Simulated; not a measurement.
H5BNSi, SMILES `B[N+][SiH3]` (charge 1, multiplicity 3).

Z-matrix (Å, degrees):
```
N
B 1 1.4314
H 2 1.1946 1 118.50
H 2 1.1949 3 123.07 1 179.82
Si 1 1.7673 4 151.88 2 -172.40
H 5 1.4745 1 105.75 4 -33.12
H 5 1.4748 6 118.18 1 118.00
H 5 1.4985 6 113.62 7 136.76
```
Charge +1, spin multiplicity 3.

Frozen-core energies in 6-31g from the program at a geometry from B3LYP-D3(BJ)/def2-TZVP; the HF reference has <S^2> = 2.03 and the T1 diagnostic is 0.030.

```csv
level,energy (Ha)
HF,-370.55264
MP2,-370.70697
CCSD,-370.75349
CCSD(T),-370.75762
```

Q: Estimate the energies of CCSDT and CCSDT(Q), and give each level's difference from CCSDT(Q).

A: 
```
level     energy (Ha)  difference from CCSDT(Q) (mHa)
--------  -----------  ------------------------------
MP2        -370.70697                           52.16
CCSD       -370.75349                            5.64
CCSD(T)    -370.75762                            1.51
CCSDT      -370.75889                            0.23
CCSDT(Q)   -370.75913                            0.00
```
